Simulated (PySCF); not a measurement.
How methods differ on the ionisation energy of Fm⁸⁵⁺

Fm⁸⁵⁺ [Ne] 3s2 3p3 (4S) → Fm⁸⁶⁺ [Ne] 3s2 3p2 (3P), as a difference of total energies. Calculation: PySCF 2.14, in an even-tempered Gaussian basis (16 s from 33 bohr⁻², ratio 2.5; 13 p from 43 bohr⁻², ratio 2.5; 4 d from 160 bohr⁻², ratio 2.7; 4 f from 240 bohr⁻², ratio 2.7); the spin-free X2C one-electron Hamiltonian (Gaussian nucleus). Correlated levels: outer shells: 1s2 frozen; virtual orbitals above 40 to 60 times the deepest correlated orbital energy dropped. The calculations carry no spin-orbit coupling.

```json
{"method": "UHF", "ionisation energy (eV)": "12886.2"}
{"method": "MP2 (outer shells)", "ionisation energy (eV)": "12887.1"}
{"method": "SCS-MP2 (outer shells)", "ionisation energy (eV)": "12886.8"}
{"method": "CCSD (outer shells)", "ionisation energy (eV)": "12887.1"}
{"method": "CCSD(T) (outer shells)", "ionisation energy (eV)": "12887.1"}
```

Spin-orbit coupling is strong in these open shells (close to jj coupling). The scalar numbers leave it out and a first-order estimate fails, so it can dominate the gap to the real levels.

The ground level that NIST lists for one species does not belong to the high-spin term computed here, so part of any gap is the choice of state.

Breit and QED terms and the two-electron picture change are absent.

For comparison: 12390 ± 220 eV (theoretical estimate listed by NIST; NIST Atomic Spectra Database, ionization energies).
